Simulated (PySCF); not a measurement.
Estimate the missing entries of this data sheet.

Compound: C₂H₆F₂OSi.
SMILES: `FC(F)CO[SiH3]`

Conformer (atom-mapped SMILES and torsion angles): `[F:1][CH:2]([F:3])[CH2:4][O:5][SiH3:6]`: F1–C2–C4–O5 -80°, C2–C4–O5–Si6 67°.

| property | level | value |
| --- | --- | --- |
| point group of the GFN2-xTB geometry | GFN2-xTB | ? |
| rotational constants A, B, C of the GFN2-xTB geometry | GFN2-xTB | ? |
| dipole moment | wB97X-D/def2-SVPD | ? |
| HOMO energy | wB97X-D/def2-SVPD | -10.46 eV |
| LUMO energy | wB97X-D/def2-SVPD | 1.80 eV |
| lowest singlet excitation | TDDFT wB97X-D/def2-SVPD | ? |
| strongest line among the 8 lowest singlet transitions | TDDFT wB97X-D/def2-SVPD | ? |
| lowest triplet excitation (Tamm–Dancoff) | TDA wB97X-D/def2-SVPD | 7.15 eV |
| static isotropic polarisability | wB97X-D/def2-SVPD | 55.9 au |
| electronic spatial extent ⟨r²⟩ about the centre of nuclear charge | wB97X-D/def2-SVPD | 848 bohr² |

Gas-phase values; electronic properties from PySCF, density fitting. The structure is a single GFN2-xTB conformer in the gas phase; no vibrational or solvent corrections.

Task: The lowest singlet excitation?

Result: 7.45 eV (166 nm, f = 0.000).

Task: The dipole moment?

Result: 1.12 D.

Task: Give the point group of the GFN2-xTB geometry.

Result: C1.

Task: What are the rotational constants A, B, C of the GFN2-xTB geometry?

Result: 6.491, 1.540, 1.316 GHz.

Task: Give the strongest line among the 8 lowest singlet transitions.

Result: S3 at 8.63 eV (144 nm, f = 0.049).

No computed singlet falls in the visible range (750 to 380 nm, 1.65 to 3.26 eV); S1 lies 4.19 eV above its blue end. In wavenumbers S1 is 60100 cm⁻¹ (1 eV = 8065.54 cm⁻¹). With B = h/(8π²I), that is 505.379 GHz u Å² over I, the principal moments of inertia are 77.9, 328.1 and 383.9 u Å² (most abundant isotopes); the inertial defect Ic − Ia − Ib is -22.1 u Å² (zero for a rigid planar frame, negative otherwise). The vertical singlet–triplet gap S1 − T1 is 0.30 eV (TDDFT singlet less Tamm–Dancoff triplet; S1: HOMO→LUMO, weight 0.92; T1: HOMO→LUMO, weight 0.88). The principal polarisabilities are 51.8, 53.2 and 62.9 au; their mean is the isotropic value.

Run time: the TDDFT wB97X-D/def2-SVPD run behind this (12 atoms in its input) took 27 s of wall time on one thread (processor not recorded).
